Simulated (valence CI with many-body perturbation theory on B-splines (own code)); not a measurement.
**Forbidden lines of Ac XXXIX**

Method: valence CI with perturbative core correlation (CI+MBPT): five valence electrons over a frozen Dirac-Fock core [Kr] 4d10, a basis of 7 s, 7 p, 7 d, 7 f, 4 g, 2 h functions for each j, with the one-electron correlation potential Σ1 (screened to all orders), the two-electron term Σ2, the three-electron term Σ3, Breit, model QED; selected single and double excitations, second order for the rest, scaled by the run's own slope (own B-spline code, finite nucleus).

No measured spectrum was set against this ion. As an estimate, large intervals hold to a few tenths of a per cent, small ones and those within an open d or f shell to about a per cent. Core correlation moves these levels by up to 8300 cm⁻¹, and in measured spectra 5 to 20 % of such shifts remained as error; rates that hang on mixing are uncertain with them. Among the levels kept, up to 630 cm⁻¹ of a level comes from second order outside the variational space, and about a tenth of that is noise between levels of different J, which matters for small intervals. Only levels of the ground parity were solved; by the run's estimate the other parity begins above the list, which can be wrong where configurations are misplaced.

Lines 1 to 50 of 120 in falling wavelength, among levels below 252990 cm⁻¹, chosen from the decays that carry over 1 % of a level's rate. Wavelengths and rates use the calculated energies. S is in atomic units (e²a₀⁴ for E2 and M2, e²a₀⁶ for E3), for M1 in squared Bohr magnetons. Weak lines are less certain than strong ones. Lines between different terms over intervals too small for the method are left out, as are lines whose strength nearly cancels. Where a level lies close to another of its J and parity, the split of strength between their lines is uncertain.

Levels are named by their leading jj configuration (3d3/2^4 stands for four electrons in 3d with j = 3/2), which in mixed levels can hold well under half, so a name can repeat and another be missing. Letters in brackets count levels of one name in rising energy.

```
λ vac (Å)                         Upper                         Lower  Type   A (s⁻¹)  S (a.u.)
    23190      (4f5/2^3 4f7/2^2) J=21/2      (4f5/2^3 4f7/2^2) J=19/2    M1  8.85e-01  9.00e+00
    16720        (4f5/2^4 4f7/2) J=13/2    (4f5/2^4 4f7/2) J=11/2 [a]    M1  5.46e+00  1.32e+01
    12990  (4f5/2^3 4f7/2^2) J=17/2 [b]      (4f5/2^3 4f7/2^2) J=19/2    M1  1.05e+00  1.54e+00
    10800         (4f5/2^4 4f7/2) J=1/2     (4f5/2^4 4f7/2) J=3/2 [a]    M1  5.68e+01  5.30e+00
     9648  (4f5/2^3 4f7/2^2) J=17/2 [b]  (4f5/2^3 4f7/2^2) J=15/2 [b]    M1  1.25e+01  7.47e+00
     7988        (4f5/2^4 4f7/2) J=13/2        (4f5/2^4 4f7/2) J=15/2    M1  2.55e+01  6.75e+00
     7070    (4f5/2^4 4f7/2) J=11/2 [a]     (4f5/2^4 4f7/2) J=9/2 [a]    M1  1.09e+02  1.72e+01
     5126     (4f5/2^4 4f7/2) J=9/2 [b]     (4f5/2^4 4f7/2) J=7/2 [b]    M1  2.12e+02  1.06e+01
     5097    (4f5/2^4 4f7/2) J=11/2 [b]     (4f5/2^4 4f7/2) J=9/2 [b]    M1  1.42e+02  8.37e+00
     4729      (4f5/2^3 4f7/2^2) J=19/2  (4f5/2^3 4f7/2^2) J=17/2 [a]    M1  1.80e+02  1.41e+01
     4151     (4f5/2^4 4f7/2) J=9/2 [b]    (4f5/2^4 4f7/2) J=11/2 [a]    M1  4.57e+01  1.21e+00
     4033     (4f5/2^4 4f7/2) J=3/2 [b]   (4f5/2^3 4f7/2^2) J=5/2 [a]    M1  9.66e+01  9.39e-01
     3646   (4f5/2^3 4f7/2^2) J=5/2 [d]   (4f5/2^3 4f7/2^2) J=7/2 [b]    M1  1.58e+02  1.71e+00
     3561   (4f5/2^3 4f7/2^2) J=7/2 [b]   (4f5/2^3 4f7/2^2) J=5/2 [b]    M1  3.07e+02  4.11e+00
     3467  (4f5/2^3 4f7/2^2) J=17/2 [b]  (4f5/2^3 4f7/2^2) J=17/2 [a]    M1  9.14e+00  2.54e-01
     3396  (4f5/2^3 4f7/2^2) J=15/2 [b]  (4f5/2^3 4f7/2^2) J=13/2 [a]    M1  3.93e+02  9.12e+00
     3046     (4f5/2^4 4f7/2) J=9/2 [a]     (4f5/2^4 4f7/2) J=7/2 [a]    M1  1.82e+03  1.91e+01
     2951   (4f5/2^3 4f7/2^2) J=5/2 [a]     (4f5/2^4 4f7/2) J=7/2 [b]    M1  6.81e+02  3.89e+00
     2873   (4f5/2^3 4f7/2^2) J=7/2 [a]   (4f5/2^3 4f7/2^2) J=5/2 [a]    M1  2.72e+02  1.91e+00
     2650    (4f5/2^4 4f7/2) J=11/2 [b]        (4f5/2^4 4f7/2) J=13/2    M1  1.73e+02  1.43e+00
     2621   (4f5/2^3 4f7/2^2) J=9/2 [b]   (4f5/2^3 4f7/2^2) J=9/2 [a]    M1  4.19e+02  2.80e+00
     2615     (4f5/2^4 4f7/2) J=9/2 [b]     (4f5/2^4 4f7/2) J=9/2 [a]    M1  4.42e+01  2.93e-01
     2596  (4f5/2^3 4f7/2^2) J=11/2 [b]  (4f5/2^3 4f7/2^2) J=11/2 [a]    M1  5.24e+02  4.08e+00
     2535   (4f5/2^3 4f7/2^2) J=3/2 [b]     (4f5/2^4 4f7/2) J=3/2 [b]    M1  2.41e+02  5.82e-01
     2515  (4f5/2^3 4f7/2^2) J=13/2 [b]  (4f5/2^3 4f7/2^2) J=13/2 [a]    M1  6.69e+01  5.52e-01
     2510     (4f5/2^4 4f7/2) J=7/2 [b]         (4f5/2^4 4f7/2) J=5/2    M1  2.18e+03  1.02e+01
     2466   (4f5/2^3 4f7/2^2) J=9/2 [c]   (4f5/2^3 4f7/2^2) J=9/2 [a]    M1  5.28e+02  2.94e+00
     2408   (4f5/2^3 4f7/2^2) J=7/2 [b]   (4f5/2^3 4f7/2^2) J=5/2 [a]    M1  2.47e+02  1.02e+00
     2374  (4f5/2^3 4f7/2^2) J=13/2 [b]  (4f5/2^3 4f7/2^2) J=11/2 [a]    M1  8.74e+02  6.07e+00
     2288    (4f5/2^4 4f7/2) J=11/2 [b]    (4f5/2^4 4f7/2) J=11/2 [a]    M1  1.92e+01  1.03e-01
     2265   (4f5/2^3 4f7/2^2) J=5/2 [d]     (4f5/2^4 4f7/2) J=3/2 [b]    M1  1.04e+02  2.70e-01
     2204   (4f5/2^3 4f7/2^2) J=3/2 [b]   (4f5/2^3 4f7/2^2) J=3/2 [a]    M1  1.61e+02  2.55e-01
     2198  (4f5/2^3 4f7/2^2) J=17/2 [b]  (4f5/2^3 4f7/2^2) J=15/2 [a]    M1  9.65e+00  6.84e-02
     2197   (4f5/2^3 4f7/2^2) J=9/2 [b]    (4f5/2^4 4f7/2) J=11/2 [b]    M1  5.30e+02  2.09e+00
     2172  (4f5/2^3 4f7/2^2) J=13/2 [c]  (4f5/2^3 4f7/2^2) J=11/2 [a]    M1  1.16e+02  6.19e-01
     2087   (4f5/2^3 4f7/2^2) J=9/2 [c]    (4f5/2^4 4f7/2) J=11/2 [b]    M1  9.22e+01  3.11e-01
     2033   (4f5/2^3 4f7/2^2) J=7/2 [a]     (4f5/2^4 4f7/2) J=9/2 [b]    M1  3.59e+02  8.95e-01
     2026  (4f5/2^3 4f7/2^2) J=13/2 [c]  (4f5/2^3 4f7/2^2) J=15/2 [a]    M1  2.25e+02  9.72e-01
     1997   (4f5/2^3 4f7/2^2) J=5/2 [d]   (4f5/2^3 4f7/2^2) J=3/2 [a]    M1  2.14e+03  3.79e+00
     1996  (4f5/2^3 4f7/2^2) J=15/2 [a]        (4f5/2^4 4f7/2) J=13/2    M1  1.12e+03  5.27e+00
     1940     (4f5/2^4 4f7/2) J=7/2 [b]     (4f5/2^4 4f7/2) J=7/2 [a]    M1  1.13e+03  2.46e+00
     1845  (4f5/2^3 4f7/2^2) J=11/2 [b]    (4f5/2^4 4f7/2) J=11/2 [b]    M1  5.49e+02  1.53e+00
     1802   (4f5/2^3 4f7/2^2) J=5/2 [d]   (4f5/2^3 4f7/2^2) J=5/2 [b]    M1  1.36e+02  1.76e-01
     1793  (4f5/2^3 4f7/2^2) J=13/2 [a]        (4f5/2^4 4f7/2) J=13/2    M1  5.36e+03  1.60e+01
     1789   (4f5/2^3 4f7/2^2) J=7/2 [b]     (4f5/2^4 4f7/2) J=9/2 [b]    M1  2.22e+02  3.78e-01
     1755   (4f5/2^3 4f7/2^2) J=5/2 [c]   (4f5/2^3 4f7/2^2) J=5/2 [a]    M1  4.34e+02  5.22e-01
     1730  (4f5/2^3 4f7/2^2) J=13/2 [b]    (4f5/2^4 4f7/2) J=11/2 [b]    M1  2.45e+02  6.58e-01
     1728    (4f5/2^4 4f7/2) J=11/2 [b]     (4f5/2^4 4f7/2) J=9/2 [a]    M1  1.25e+03  2.87e+00
     1684  (4f5/2^3 4f7/2^2) J=11/2 [a]    (4f5/2^4 4f7/2) J=11/2 [a]    M1  4.49e+03  9.53e+00
     1644     (4f5/2^4 4f7/2) J=7/2 [a]               (4f5/2^5) J=5/2    M1  1.07e+04  1.41e+01
```

The run behind this took 9.5 min of wall time on one thread of Intel Xeon at 2.3 GHz. The host was shared with other jobs.
